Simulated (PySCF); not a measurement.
Isomers of C8H12S, mass 140.066 u with the commonest isotopes. Level of theory: PBE0/pcSseg-1 in PySCF (dipole) on a GFN2-xTB geometry, gas phase. One conformer each, none proved a minimum here; rigid rotors.

Question: Order these by radius of gyration √(Σ m r²/M), largest first.
A. `[CH2:1]=[C:2]([CH:3]=[C:4]([CH3:5])[CH3:6])[C:7]([CH3:8])=[S:9]` with C1–C2–C3–C4 47°, C1–C2–C7–C8 9°
B. `CC(=S)C#CC(C)(C)C`
C. 3-tert-butylthiophene (`c1c(C(C)(C)C)csc1`)

Answer: B (2.639 Å), A (2.370 Å), C (2.193 Å).

Question: Order these by rotational constant A, largest first.
A. `CC(=S)C#CC(C)(C)C`
B. 3-tert-butylthiophene (`CC(C)(C)c1cscc1`)
C. `[CH2:1]=[C:2]([CH:3]=[C:4]([CH3:5])[CH3:6])[C:7]([CH3:8])=[S:9]` with C1–C2–C3–C4 47°, C1–C2–C7–C8 9°

Answer: B (2829 MHz), A (2580 MHz), C (2202 MHz).

Question: Order these by rotational constant C, smallest first.
A. `CC(=S)C#CC(C)(C)C`
B. `CC(C)(C)c1ccsc1` (3-tert-butylthiophene)
C. `[CH2:1]=[C:2]([CH:3]=[C:4]([CH3:5])[CH3:6])[C:7]([CH3:8])=[S:9]` with C1–C2–C3–C4 47°, C1–C2–C7–C8 9°

Answer: A (550.4 MHz), C (669.4 MHz), B (817.5 MHz).

| SMILES | point group | Ia (u·Å²) | Ib (u·Å²) | Ic (u·Å²) | κ | μa (D) | μb (D) | μc (D) |
| --- | --- | --- | --- | --- | --- | --- | --- | --- |
| C=C(C=C(C)C)C(C)=S | C1 | 229.54 | 588.34 | 754.99 | -0.75 | 1.11 | 2.68 | 0.17 |
| CC(=S)C#CC(C)(C)C | C1 | 195.85 | 836.28 | 918.23 | -0.95 | 3.04 | 2.02 | 0.03 |
| CC(C)(C)c1ccsc1 | Cs | 178.64 | 549.99 | 618.23 | -0.90 | 0.89 | 0.30 | 0.00 |

Timing: 3 timed runs behind this (PBE0/pcSseg-1 NMR shielding; inputs of 21 atoms) took 44 s to 2.7 min of wall time each, on one thread of Intel Xeon at 2.5 GHz (where recorded). Some hosts were shared with other jobs, which can slow a run.
